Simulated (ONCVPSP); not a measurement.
**PBEsol ONCV dataset for tellurium, scalar-relativistic all-electron reference.**

Te (Z = 52), optimised norm-conserving Vanderbilt (ONCV), made with ONCVPSP 4.0.1 (PBEsol, scalar-relativistic). Core [Kr] 4d10, reference 5s2 5p4. Waves: 5s: rc 1.70 bohr, ncon 4, nbas 8, qcut 3.1 1/bohr, 2 projectors, debl 1.7 Ha; 5p: rc 2.30 bohr, ncon 3, nbas 6, qcut 3.5 1/bohr, 2 projectors, debl 1.1 Ha; d scattering state at 0.08 Ha: rc 2.00 bohr, ncon 3, nbas 6, qcut 4.8 1/bohr, 2 projectors, debl 3 Ha. Local part: polynomial inside 1.60 bohr (lpopt 1, dvloc0 2 Ha). Core correction: Teter function, fcfact 5.5, rcfact 1.75.

All-electron outer shells of the reference configuration (PBEsol, scalar-relativistic, ld1.x):

| shell | level (eV) | outermost node (bohr) | outermost maximum (bohr) |
| --- | --- | --- | --- |
| 4p | -114.23 | 0.38 | 0.74 |
| 4d | -41.59 | 0.36 | 0.81 |
| 5s | -15.15 | 0.91 | 1.80 |
| 5p | -5.97 | 1.00 | 2.17 |

Problem. Does the generator finish with these settings?

Solution. Yes, a potential is produced and its reference levels are reproduced.

Problem. Estimate the cutoffs (Ha) at which the residual kinetic energy of the hardest occupied pseudo-wave falls to 1 and 0.1 mHa per electron.

Solution. 24 Ha and 51 Ha. The cutoffs count occupied waves only; projector 2 of the s channel, the hardest unoccupied one, needs 69 Ha at the loose tolerance.

Problem. Does the potential have ghost states?

Solution. No bound ghost flagged; GHOST(+) flagged for d at 6.0 eV, s at 82.0 eV.

Problem. Which valence shell sets the plane-wave cutoff?

Solution. 5s: 24 Ha for 1 mHa per electron, against 5 Ha for 5p.

Problem. Tests: 5s2 5p3; 5s2 5p2; 5s2 5p1; 5s0 5p6. Which has the largest error in its energy relative to the reference configuration, and how large is it?

Solution. 5s2 5p1, with -901 meV (all-electron minus pseudo) on +54.68 eV.

Time and hardware: the ONCVPSP run behind this took 3.6 s (wall time) on one thread (processor not recorded).
